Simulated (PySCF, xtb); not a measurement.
C2H5FInN, SMILES C=[CH][In]([NH2])[F]. Other conformers were not sampled.

Harmonic wavenumbers (cm⁻¹) from xtb with GFN2-xTB at its own minimum, in rising order: 49, 55, 97, 104, 135, 229, 335, 387, 420, 456, 634, 674, 891, 937, 990, 1143, 1375, 1454, 1651, 3010, 3026, 3056, 3326, 3362.

### Question
What does PBE-D3(BJ)/def2-SVP run with PySCF give at its own minimum? (Estimate from the structure and the level; the computed values follow.)

### Answer
47, 70, 127, 130, 247, 255, 423, 439, 498, 570, 591, 769, 939, 958, 1000, 1196, 1367, 1471, 1605, 3038, 3090, 3129, 3431, 3538. Paired by order, the mean absolute difference is 55 cm⁻¹ and the zero-point energies are 39.7 and 41.4 kcal/mol.
